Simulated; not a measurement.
A set of 12 reactions (hydrogen abstraction), with CCSD(T)/CBS values in kJ/mol:

```csv
reaction,ΔE
`CO[SiH2]OC` + `[CH3]`• → `CO[SiH]OC`• + CH₄,-44.6
H₂O + F• → `[OH]`• + H–F,-66.8
H₂O + `[SiH3]`• → `[OH]`• + SiH₄,122.5
`C[SiH2]N` + `F[C](F)F`• → `C[SiH]N`• + `FC(F)F`,-72.3
`[SH][GeH]([Cl])[Cl]` + `[CH3]`• → `[SH][Ge]([Cl])[Cl]`• + CH₄,-115.1
`CO[SiH2]OC` + `F[C](F)F`• → `CO[SiH]OC`• + `FC(F)F`,-51.2
`[OH][SnH]([OH])[Cl]` + Cl• → `[OH][Sn]([OH])[Cl]`• + HCl,-123.9
`F[SiH2][SiH3]` + `[OH]`• → `F[SiH][SiH3]`• + H₂O,-127.0
`Cl[SiH2][NH][GeH2][Cl]` + `[CH3]`• → `Cl[SiH][NH][GeH2][Cl]`• + CH₄,-58.9
`[CH3][InH][Cl]` + `[CH3]`• → `[CH3][In][Cl]`• + CH₄,-166.7
`CC(=O)O[SiH3]` + `[CH3]`• → `CC(=O)O[SiH2]`• + CH₄,-56.2
`[SH][GeH]([Cl])[Cl]` + `F[C](F)F`• → `[SH][Ge]([Cl])[Cl]`• + `FC(F)F`,-121.7
```

Program: an electronic-structure code. Geometries: PBE0-D4/def2-TZVP. ΔE: electronic, gas phase. CBS: MP2 limit from def2 TZ/QZ plus the TZ coupled-cluster correction, frozen cores. Small cases extrapolate CCSD(T) itself. Functionals use def2-TZVPP. B3LYP here is the variant with VWN-RPA as its local correlation; programs differ in this. Open shells (•) are unrestricted, without spin–orbit coupling. Spin–orbit coupling would lower the free atoms: a little for Cl, F. Elements past krypton have def2 core potentials. For Ge, In, Sn outer-core shells are correlated without core-valence functions, so the limit isn't a true one: a few kJ/mol of doubt a bond, and 10 to 20 or more in all where bonds break to atoms. Scalar relativity is left out up to krypton. Each species was taken in one conformer, which may not be the lowest.

Give the mean, mean absolute and largest difference (level minus CCSD(T)/CBS, kJ/mol) for: PBE-D4, r2SCAN-D4, PBE0-D4, B3LYP-D4, ωB97X-V, ωB97M-V, B2PLYP, PBE, PBE0, B3LYP, SCS-MP2/def2-TZVPP, HF/def2-QZVPP, MP2/def2-QZVPP, HF/CBS(def2). (Estimate.)

The program gave:
```
             level   mean  mean absolute  largest
            PBE-D4  -15.8           18.1    -38.7
         r2SCAN-D4   -3.4            5.5    -25.2
           PBE0-D4   -6.5            7.2    -16.5
          B3LYP-D4   -7.2            9.4    -21.9
           ωB97X-V    0.9            5.8    -16.0
           ωB97M-V   -2.6            5.9    -13.9
            B2PLYP   -3.5            5.7    -12.8
               PBE  -15.8           18.1    -39.5
              PBE0   -6.5            7.2    -17.2
             B3LYP   -7.0            9.3    -23.0
SCS-MP2/def2-TZVPP    1.1            2.0      7.5
     HF/def2-QZVPP   25.6           38.2     78.6
    MP2/def2-QZVPP   -3.7            7.4     22.0
      HF/CBS(def2)   25.6           38.1     78.4
```

The largest T1 diagnostic in the set is 0.018, for `[OH][Sn]([OH])[Cl]`• (customary mark 0.045).

CCSD(T)/CBS is a level of theory with its own doubt, and the functionals carry their triple-zeta basis error, so these figures describe this set and don't rank the functionals.

Wall times of runs on species here (2 to 13 atoms): PBE-D4/def2-TZVPP single point (26 runs), 0.2 to 7.5 s each on 2 to 4 threads, plus one NVIDIA H100 GPU for one of the runs; wB97X-V/def2-TZVPP single point (26 runs), 0.4 to 31 s each on 2 to 4 threads, plus one NVIDIA H100 GPU for one of the runs; CCSD(T)/def2-QZVPP single point (12 runs), 0.75 to 44 s each on 2 to 4 threads, plus one NVIDIA H100 GPU for 3 of the runs; PBE0-D4/def2-TZVP vibrational analysis (22 runs), 0.8 s to 3.4 min each on 2 to 4 threads, plus one NVIDIA H100 GPU for one of the runs. They ran on various AMD EPYC, Arm Neoverse and Intel Xeon processors (where recorded). Some hosts and some GPUs were shared, so the times are rough. The program was a development build.
